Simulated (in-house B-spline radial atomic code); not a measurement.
Ionising Mc with different functionals

Computed with a B-spline radial code for spherical atoms: four-component Dirac-Coulomb Hamiltonian, Fermi nucleus of rms radius 6.10357 fm, spin-restricted, spherical fractional occupations for the functionals. The ionisation energy is the difference of two self-consistent energies, [Rn] 5f14 6d10 7s2 7p3 → [Rn] 5f14 6d10 7s2 7p2, without Breit or QED terms; ε is the level of the shell that loses the electron (mean over j). The electron is taken from both j subshells in proportion to 2j + 1, so the result is a j average, not the step between ground levels.

Hybrids are left out here: with spherical fractional occupations of an open shell their exact exchange keeps a self-interaction that integer-occupation calculations don't have.

```tsv
method	rung	ΔSCF (eV)	-ε(7p) (eV)
LDA VWN5	LDA	8.45	5.27
relativistic LDA	LDA	8.42	5.24
LDA PW92	LDA	8.45	5.27
LDA exchange-only	LDA	7.42	4.32
PBE	GGA	8.19	5.04
PBEsol	GGA	8.22	5.07
BLYP	GGA	8.13	4.96
RPBE	GGA	8.09	4.97
PW91	GGA	8.24	5.09
BP86	GGA	8.36	5.20
AM05	GGA	8.18	5.03
OLYP	GGA	7.92	4.79
```

Run times: 12 timed runs behind this needed 5.2 to 5.9 s of wall time each (median 5.4 s), on one thread (processor not recorded).
